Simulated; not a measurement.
The numbers below are computed, except where a source is named.
All-electron atom: Md in [Rn] 5f13 7s1.5 7p0.5 (fractional occupations, a model configuration). Code: a radial shooting solver on a logarithmic mesh with Libxc functionals. Model: scalar-relativistic Kohn-Sham, exchange-only LDA, spin-polarised, spherical densities, finite nucleus; open shells are filled with parallel spins first (spin-orbit coupling, left out, can overturn this in heavy ions); Fermi nuclear charge, rms radius 5.89 fm (estimated from 0.836 A^(1/3) + 0.57 fm).

Local quantities along the radius. ELF = 1/(1 + alpha^2) is the electron localisation function; alpha = (tau - tau_W)/tau_unif compares the Pauli kinetic energy density with that of the uniform gas (summed over spins); 4 pi r^2 rho is in e/bohr. tau is taken from the large components.

| r (bohr) | ELF | alpha | 4 pi r^2 rho |
|---|---|---|---|
| 0.0005919 | 1.000 | 0.01495 | 19.37 |
| 0.0008349 | 1.000 | 0.01767 | 29.58 |
| 0.001178 | 1.000 | 0.02178 | 44.11 |
| 0.001661 | 0.999 | 0.02836 | 63.74 |
| 0.002343 | 0.998 | 0.03974 | 88.26 |
| 0.003332 | 0.996 | 0.06205 | 115.8 |
| 0.0047 | 0.988 | 0.1091 | 139.3 |
| 0.00663 | 0.952 | 0.2236 | 150.7 |
| 0.009352 | 0.784 | 0.5249 | 145.1 |
| 0.01319 | 0.433 | 1.143 | 132.0 |
| 0.01876 | 0.360 | 1.334 | 138.8 |
| 0.02646 | 0.625 | 0.7741 | 178.1 |
| 0.03732 | 0.745 | 0.5858 | 204.3 |
| 0.05264 | 0.489 | 1.022 | 175.7 |
| 0.07426 | 0.397 | 1.233 | 168.1 |
| 0.1056 | 0.694 | 0.6639 | 200.2 |
| 0.1489 | 0.446 | 1.115 | 149.5 |
| 0.2101 | 0.473 | 1.056 | 138.1 |
| 0.2963 | 0.701 | 0.6538 | 134.7 |
| 0.4214 | 0.305 | 1.511 | 62.83 |
| 0.5944 | 0.603 | 0.8112 | 53.51 |
| 0.8384 | 0.528 | 0.9455 | 36.68 |
| 1.183 | 0.469 | 1.064 | 19.27 |
| 1.668 | 0.481 | 1.040 | 8.609 |
| 2.372 | 0.197 | 2.022 | 2.442 |
| 3.346 | 0.153 | 2.357 | 0.8013 |
| 4.72 | 0.459 | 1.087 | 0.3678 |
| 6.658 | 0.249 | 1.735 | 0.1286 |
| 9.391 | 0.083 | 3.333 | 0.03203 |
| 13.35 | 0.014 | 8.444 | 0.004310 |
| 18.84 | 0.000 | 46.46 | 0.0002183 |

On this mesh the ELF has minima near r = 0.016, 0.063, 0.18, 0.42, 1.00, 2.8 bohr, which separate the shells, and maxima near 0.037 (0.74), 0.11 (0.69), 0.30 (0.70), 0.70 (0.63), 1.4 (0.51), 4.7 (0.46).

Timing: the run behind this took 0.51 s (wall time) on one thread of Arm Neoverse N1. The host was shared, so the time is rough.
